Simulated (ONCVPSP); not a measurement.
**Pseudopotential generation for Tb: ONCV, PBE, scalar-relativistic.**

terbium (Tb), optimised norm-conserving Vanderbilt (ONCV), made with ONCVPSP 4.0.1 (PBE, scalar-relativistic). Core [Kr] 4d10, reference 4f9 5s2 5p6 5d1 6s1. Waves: 5s+6s: rc 2.60 bohr, ncon 5, nbas 10, qcut 4.5 1/bohr, 2 projectors; 5p: rc 2.40 bohr, ncon 4, nbas 8, qcut 5.2 1/bohr, 1 projector; 5d: rc 4.00 bohr, ncon 4, nbas 8, qcut 4.6 1/bohr, 1 projector; 4f: rc 1.05 bohr, ncon 5, nbas 10, qcut 18.5 1/bohr, 3 projectors, debl 3.7 Ha. Local part: polynomial inside 1.05 bohr (lpopt 5, dvloc0 4 Ha). Core correction: Teter function, fcfact 5, rcfact 1.35.

All-electron outer shells of the reference configuration (PBE, scalar-relativistic, ld1.x):

```csv
shell,level (eV),outermost node (bohr),outermost maximum (bohr)
4d,-146.16,0.26,0.55
5s,-46.62,0.64,1.18
5p,-24.03,0.69,1.35
6s,-3.47,1.61,3.58
4f,-2.25,–,0.56
5d,-0.94,0.78,2.20
```

Does the generator finish with these settings?

No. ONCVPSP 4.0.1 stopped with "sratom123: lschfb convergence ERROR n,l,iter= 4 3 4": the all-electron bound-state solver failed for one shell.

Run time: the ONCVPSP run behind this lasted 0.04 s of wall time on one thread (processor not recorded).
